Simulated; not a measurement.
`CCCCC(=O)CC` + `C[O][Mg][CH3]` → `C[CH2][Mg][O]C` + `CCCC(=O)CC`  (formal exchange of groups at a C–C bond)

Calculated with an electronic-structure code (gas phase, PBE0-D4/def2-TZVP geometries, no zero-point term in ΔE). CCSD(T)/CBS adds triple-zeta CCSD(T) − MP2 to the extrapolated MP2 energy (def2 sets, frozen cores). For Mg outer-core shells are correlated without core-valence functions, which leaves a few kJ/mol of doubt a bond. Each species was taken in one conformer, which may not be the lowest.

`CCCCC(=O)CC`:

Cartesian coordinates in Å:
```
C -2.737 -1.225 -1.339
C -1.387 -1.334 -0.652
C -1.187 -0.263 0.409
C 0.152 -0.368 1.144
C 1.325 -0.178 0.214
O 2.009 -1.105 -0.149
C 1.633 1.235 -0.228
C 2.654 1.865 0.717
H -2.865 -2.003 -2.094
H -3.555 -1.321 -0.620
H -2.849 -0.258 -1.837
H -1.282 -2.321 -0.189
H -0.586 -1.271 -1.397
H -1.992 -0.331 1.149
H -1.284 0.728 -0.050
H 0.191 0.395 1.928
H 0.249 -1.351 1.611
H 0.721 1.839 -0.247
H 2.041 1.189 -1.240
H 2.275 1.916 1.741
H 3.576 1.280 0.727
H 2.897 2.881 0.402
```

`C[O][Mg][CH3]`:

Cartesian coordinates in Å:
```
C -0.380 0.766 -2.387
O -0.175 0.352 -1.092
Mg 0.090 -0.183 0.572
C 0.402 -0.809 2.523
H 0.536 1.179 -2.835
H -0.710 -0.061 -3.034
H -1.150 1.549 -2.450
H 1.454 -0.721 2.810
H 0.114 -1.856 2.660
H -0.180 -0.216 3.234
```

`C[CH2][Mg][O]C`:

Cartesian coordinates in Å:
```
C -1.912 0.262 -1.912
C -0.528 -0.378 -1.789
Mg 0.430 -0.191 0.059
O 1.246 -0.037 1.621
C 1.878 0.085 2.836
H -1.884 1.341 -1.730
H -2.625 -0.158 -1.195
H -2.350 0.123 -2.907
H -0.594 -1.448 -2.023
H 0.140 0.037 -2.553
H 2.854 -0.422 2.842
H 2.061 1.138 3.099
H 1.284 -0.351 3.652
```

`CCCC(=O)CC`:

Cartesian coordinates in Å:
```
C -1.204 -2.215 -0.891
C -1.070 -0.806 -1.445
C -0.007 0.009 -0.731
C -0.378 0.405 0.682
O -1.518 0.360 1.074
C 0.743 0.867 1.585
C 1.632 1.948 0.984
H -1.493 -2.196 0.161
H -1.965 -2.780 -1.433
H -0.261 -2.764 -0.976
H -0.825 -0.849 -2.510
H -2.026 -0.285 -1.358
H 0.188 0.945 -1.270
H 0.955 -0.517 -0.713
H 1.350 -0.017 1.817
H 0.288 1.203 2.518
H 2.394 2.256 1.702
H 2.147 1.602 0.086
H 1.050 2.834 0.718
```

```json
{"level": "HF/def2-TZVPP", "ΔE (kJ/mol)": "20.3"}
{"level": "HF/CBS(def2)", "ΔE (kJ/mol)": "20.7"}
```

What does CCSD(T)/CBS give? (An estimate is asked.)

The calculation gave: +22.4 kJ/mol. The listed levels differ from it by -2.1, -1.7 kJ/mol.

Largest T1 diagnostic among the species: 0.012.

Leaving LDA and LC-ωPBE aside and taking each functional with its dispersion term where it has one, the values, not all of them listed here, spread over 2.6 kJ/mol, from PBE-D4 to B97M-V. At CCSD(T), def2-SVP lies −6.5 kJ/mol from the extrapolated value and def2-TZVPP −0.9 kJ/mol.

CCSD(T)/CBS has its own doubt, a few kJ/mol and more with outer-core shells, so smaller differences from it don't rank the levels.

Wall-clock times of runs on species here (10 to 22 atoms): PBE-D4/def2-TZVPP single point (4 runs), 2.5 to 3.5 s each on 2 to 4 threads, plus one NVIDIA H100 GPU for 2 of the runs; PBE0-D4/def2-TZVPP single point (4 runs), 2.8 to 3.3 s each on 2 to 4 threads, plus one NVIDIA H100 GPU for 2 of the runs; CCSD(T)/def2-SVP single point (4 runs), 2.8 to 11 s each on 2 to 4 threads, plus one NVIDIA H100 GPU for 2 of the runs; B97M-V/def2-TZVPP single point (4 runs), 3.8 to 13 s each on 2 to 4 threads, plus one NVIDIA H100 GPU for 2 of the runs; CCSD(T)/def2-TZVPP single point (4 runs), 23 s to 5.1 min each on 2 to 4 threads, plus one NVIDIA H100 GPU for 2 of the runs; PBE0-D4/def2-TZVP vibrational analysis (2 runs), 2.4 to 2.7 min each on 2 to 4 threads. They ran on AMD EPYC 7R13 or Arm Neoverse V2 (where recorded). Some hosts and some GPUs were shared, so the times are rough. The program was a development build.
